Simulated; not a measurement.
**Cost against result**

Saddle point of CH5BFNS, closed shell (CH₅BFNS ([CH3][NH][B]([F])[SH]) → CH₃BFN ([CH3][N][B][F]) + H₂S; bonds formed: S2–H5; bonds broken: B1–S2, N3–H5), PBE0-D4/def2-TZVP structure:

```
atom    x (Å)    y (Å)    z (Å)
  B1  -0.7654  -0.1179  -0.5642
  S2  -0.0238  -0.7381  -2.3560
  N3   0.3064  -0.1398   0.2199
  C4   0.3338   0.1747   1.6229
  H5   1.0162  -0.5519  -1.4426
  F6  -2.0737   0.1366  -0.5694
  H7   0.1183   0.4549  -2.9648
  H8   0.7269  -0.6719   2.1966
  H9  -0.6458   0.4348   2.0459
 H10   1.0072   1.0185   1.8115
```

Barriers are electronic and count from the start structure reached by relaxing down the imaginary mode.

Basis: as named in each row; cores frozen in the correlated methods. B3LYP uses VWN-RPA correlation. Extrapolation: Hartree–Fock as exp(−7.88 √X), correlation as X^−2.97.

Times are rough, for one single point on 4 threads of a shared host (Arm Neoverse V1).

The estimate by CCSD(T) at an estimated basis limit (MP2 extrapolated from triple and quadruple zeta, plus CCSD(T) − MP2 in triple zeta) is 2.986 eV.

```csv
method,basis,time (s),barrier (eV),method less estimate
HF,STO-3G,under 1,4.194,1.208
PBE-D4,STO-3G,under 1,2.866,-0.120
SPW92,def2-SVP,under 1,2.716,-0.270
B3LYP-D4,6-31G,under 1,3.403,0.418
PBE-D4,def2-SVP,under 1,2.726,-0.260
PBE0-D4,def2-SVP,under 1,2.994,0.009
SPW92,def2-TZVPP,1,2.662,-0.324
PBE-D4,def2-TZVPP,2,2.672,-0.313
BLYP-D4,def2-TZVPP,2,2.692,-0.294
B3LYP-D4,def2-TZVPP,2,2.905,-0.081
BHLYP-D4,def2-TZVPP,2,3.181,0.195
PBE0-D4,def2-TZVPP,2,2.926,-0.060
CAM-B3LYP-D4,def2-TZVPP,2,3.029,0.043
r2SCAN-D4,def2-TZVPP,3,2.879,-0.107
wB97M-V,def2-SVP,4,3.043,0.057
r2SCAN0-D4,def2-TZVPP,4,3.045,0.059
CCSD(T),def2-SVP,4,3.041,0.055
B2PLYP,def2-TZVPP,4,2.947,-0.038
PBE-QIDH,def2-TZVPP,4,3.053,0.067
RPA on PBE,def2-TZVPP,4,2.931,-0.054
wB97X-V,def2-TZVPP,6,3.058,0.072
wB97M-V,def2-TZVPP,6,2.987,0.002
B97M-V,def2-TZVPP,7,2.977,-0.009
MP2,def2-QZVPP,16,2.954,-0.032
CCSD(T),def2-TZVPP,110,2.994,0.008
```

All methods are single points on the PBE0-D4 structures.

T1 diagnostic: at most 0.014.

Labels in which every atom is bracketed show which atoms are joined, not bond orders.
